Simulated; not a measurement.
`C[SiH](F)[SiH2]F` and `C[SiH](F)[SeH]` differ in one atom or group.

PBE0-D4/def2-TZVP geometries, multiplicity 1. Each molecule was computed in one conformer, which needn't be the lowest.

Scalar relativity is left out up to krypton.

| property | `C[SiH](F)[SiH2]F` |
| --- | --- |
| HOMO–LUMO gap (PBE/def2-TZVPP) / eV | 5.01 |
| size of the dipole moment (PBE/def2-TZVPP) / D | 1.02 |
| LUMO energy (PBE0/def2-TZVPP) / eV | -0.97 |
| HOMO–LUMO gap (B3LYP/def2-TZVPP) / eV | 6.77 |
| HOMO–LUMO gap (ωB97M-V/def2-TZVPP) / eV | 10.97 |
| size of the dipole moment (ωB97M-V/def2-TZVPP) / D | 0.97 |

Give the same properties after the change, and the shifts. (Best estimate.)

The program gave:
```
                                          property  `C[SiH](F)[SeH]`  shift
               HOMO–LUMO gap (PBE/def2-TZVPP) / eV              5.28   0.27
    size of the dipole moment (PBE/def2-TZVPP) / D              1.88   0.86
                LUMO energy (PBE0/def2-TZVPP) / eV              0.03   1.00
             HOMO–LUMO gap (B3LYP/def2-TZVPP) / eV              6.80   0.03
           HOMO–LUMO gap (ωB97M-V/def2-TZVPP) / eV             11.35   0.38
size of the dipole moment (ωB97M-V/def2-TZVPP) / D              1.93   0.96
```

With PBE0 the HOMO rises by 0.80 eV and the LUMO rises by 1.00 eV, so the gap widens by about 0.20 eV. PBE moves the HOMO by 0.72 eV and ωB97M-V by 0.69 eV. The zero-point energy changes by -30.5 kJ/mol with -6 modes. Dipoles are sizes alone; their direction can turn.

B3LYP here is the variant with VWN-RPA as its local correlation; programs differ in this.

Spin–orbit coupling is left out; it splits and shifts lone-pair levels of the heavy atoms by tenths of an eV.

Positive LUMOs are unbound, so they and the gaps depend on the basis.

Wall-clock times of runs on species here (9 to 11 atoms): PBE0-D4/def2-TZVPP single point (2 runs), 2.9 to 3.8 s each; B97M-V/def2-TZVPP single point (2 runs), 8 to 9 s each; wB97M-V/def2-TZVPP single point (2 runs), 11 to 12 s each; PBE0-D4/def2-TZVP relaxation (2 runs), 21 s each; PBE0-D4/def2-TZVP vibrational analysis (2 runs), 1.9 to 2.2 min each. They ran on 4 threads of Arm Neoverse V1 or Arm Neoverse V2. The hosts were shared with other jobs. The program was a development build.
